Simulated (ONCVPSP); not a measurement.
**Pseudopotentials across the periodic table**

Generated with ld1.x 7.5 (TM, RRKJ, ultrasoft, PAW), atompaw 4.2 or ONCVPSP 4.0.1. The cutoff is in Ry: for ld1.x and atompaw files where the sum of valence levels is converged to 10 mRy in a Bessel basis, for ONCV files where the hardest occupied wave has 1 mHa per electron of residual kinetic energy. The error is the largest all-electron minus pseudo excitation energy over each file’s own test configurations (ionisations up to +4, promotions, holes and added fractions of an electron), all of which were solved. The labels leave out finer settings (local radius, basis sizes, second energies), which also bear on the numbers. Spin-polarised tests are not counted. The rows are a selection from randomly drawn settings: files with unsolved tests, undetermined cutoffs or missed reference levels are left out.

A true bound ghost makes a file unfit for plane-wave use even where its test errors are small: the radial tests pick states by their node count and pass the ghost by.

| element | potential | cutoff (Ry) | largest error (meV) | bound ghosts |
| --- | --- | --- | --- | --- |
| Mn | ONCV, PBE, scalar-relativistic, rc 1.10/0.90/1.30 (spd), local smoothed, core correction yes, reference 3s2 3p6 3d5 4s2, qcut 12.7/8.8/14.4, projectors 3/2/2 | 132 | +2.5 | none |
| As | ONCV, PBE, scalar-relativistic, rc 0.90/0.95/0.65 (spd), local d, core correction yes, reference 3s2 3p6 3d10 4s2 4p3, qcut 14.3/13.4/23.4, projectors 2/2/0 | 437 | -3.2 | none |
| Xe | ONCV, PBEsol, scalar-relativistic, rc 1.44/1.12/1.06 (spd), local d, core correction no, reference 4s2 4p6 4d10 5s2 5p6, qcut 11.6/15.3/10.4, projectors 3/2/0 | 136 | -27 | none |
| La | ONCV, PBEsol, scalar-relativistic, rc 2.50/2.50/4.00/4.25 (spdf), local smoothed, core correction yes, reference 5s2 5p6 5d1 6s1.5 6p0.5, qcut 4.3/4.8/3.2/2.7, projectors 2/2/2/1 | 14 | +29 | none |
| Ce | ONCV, LDA (Perdew-Wang 92), scalar-relativistic, rc 2.70/2.70/1.25/1.25 (spdf), local f, core correction no, reference 4d10 4f1 5s2 5p6 5d1 6s1.75 6p0.25, qcut 4.7/4.4/10.6/13.9, projectors 3/2/2/0 | 166 | -4.0 | s, p |
| Re | ONCV, PBE, fully relativistic, rc 1.95/1.25/1.75/0.50 (spdf), local smoothed, core correction yes, reference 4f14 5s2 5p6 5d5 6s2, qcut 5.4/6.5/5.1/22.3, projectors 2/2/3/2 | 1670 | -239 | s, p3/2, d5/2, p1/2, d3/2 |
| Np | ONCV, LDA (Perdew-Wang 92), scalar-relativistic, rc 3.65/1.75/3.05/2.00 (spdf), local smoothed, core correction yes, reference 5f4 6p6 6d1 7s1.5, qcut 1.8/3.8/2.7/7.4, projectors 2/2/3/2 | 113 | +49 | s |
| Cm | ONCV, PBE, scalar-relativistic, rc 2.25/1.75/2.70/1.30 (spdf), local smoothed, core correction yes, reference 5f6.5 6s2 6p6 6d1.5 7s2, qcut 4.3/5.7/3.4/12.8, projectors 3/2/2/1 | 130 | -70 | s |

Problem. Fill in the row for Se: ONCV, PBE, scalar-relativistic, rc 1.05/1.20/1.05 (spd), local smoothed, core correction no, reference 3s2 3p6 3d10 4s2 4p4, qcut 12.4/12.6/13, projectors 2/2/2.

Solution. cutoff 160 Ry, largest error +335 meV, bound ghosts: none.

Timing: 9 timed runs behind this needed 4.9 to 8.1 s of wall time each (median 6.3 s), on one thread (processor not recorded).
